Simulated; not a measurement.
`N=C([SiH3])[TeH]` + `BO` → `OB[TeH]` + `N=C[SiH3]`  (formal exchange of groups at a Te–C bond)

Computed with an electronic-structure code on PBE0-D4/def2-TZVP structures; ΔE is electronic, products minus reactants. CCSD(T)/CBS adds triple-zeta CCSD(T) − MP2 to the extrapolated MP2 energy (def2 sets, frozen cores). This one scheme is used for every species. Elements past krypton have def2 core potentials. For Te outer-core shells are correlated without core-valence functions, which leaves a few kJ/mol of doubt a bond. One conformer a species, not always the lowest.

`N=C([SiH3])[TeH]`:

Cartesian coordinates in Å:
```
N -1.500 1.235 -0.455
C -0.366 0.758 -0.165
Si 0.055 -1.062 0.137
Te 1.230 2.160 -0.001
H -2.214 0.507 -0.516
H 0.587 -1.229 1.512
H 1.076 -1.507 -0.844
H -1.203 -1.838 -0.033
H 2.335 0.976 0.366
```

`BO`:

Z-matrix (Å, degrees):
```
B
O 1 1.348
H 1 1.196 2 116.8
H 1 1.202 2 120.7 3 -180.0
H 2 0.961 1 113.5 3 180.0
```

`OB[TeH]`:

```xyz
6

O     1.090   -1.091    0.472
B     0.077   -0.448   -0.143
Te   -0.490    1.595    0.315
H     1.565   -0.594    1.142
H    -0.535   -1.036   -0.982
H    -1.707    1.573   -0.804
```

`N=C[SiH3]`:

```xyz
8

N     0.315   -1.515    0.735
C    -0.097   -0.758   -0.198
Si    0.013    1.117    0.002
H     0.197   -2.502    0.496
H    -0.521   -1.160   -1.132
H    -1.354    1.696   -0.114
H     0.837    1.674   -1.105
H     0.610    1.447    1.316
```

| level | ΔE (kJ/mol) |
| --- | --- |
| MP2/def2-TZVPP | -57.4 |
| MP2/def2-QZVPP | -55.7 |

Task: What does CCSD(T)/CBS give? (Best estimate.)

Result: The calculation gave: -59.2 kJ/mol. The listed levels differ from it by 1.8, 3.5 kJ/mol.

Largest T1 diagnostic among the species: 0.014.

From PBE to PBE0 (25 % exact exchange), in def2-TZVPP and without D4, ΔE moves by −6.4 kJ/mol. In def2-TZVPP, CCSD(T) changes the Hartree–Fock value by +13.3 kJ/mol (the triples alone add +3.6 kJ/mol) and MP2 changes it by +17.3 kJ/mol.

CCSD(T)/CBS has its own doubt, a few kJ/mol and more with outer-core shells, so smaller differences from it don't rank the levels.

Wall times of runs on species here (5 to 9 atoms): PBE0-D4/def2-TZVPP single point (4 runs), 0.65 to 6.5 s each on 2 to 4 threads; MP2/def2-QZVPP single point (3 runs), 11 to 33 s each on 2 to 4 threads; PBE0-D4/def2-TZVP relaxation (4 runs), 3.9 to 80 s each on 2 to 4 threads; CCSD(T)/def2-QZVPP single point, 37 s on 2 threads; CCSD(T)/def2-TZVPP single point (4 runs), 2.5 s to 2.1 min each on 2 to 4 threads; PBE0-D4/def2-TZVP vibrational analysis (3 runs), 13 s to 1.7 min each on 2 threads. They ran on various Arm Neoverse and Intel Xeon processors (where recorded). Some hosts were shared, and the program was a development build.
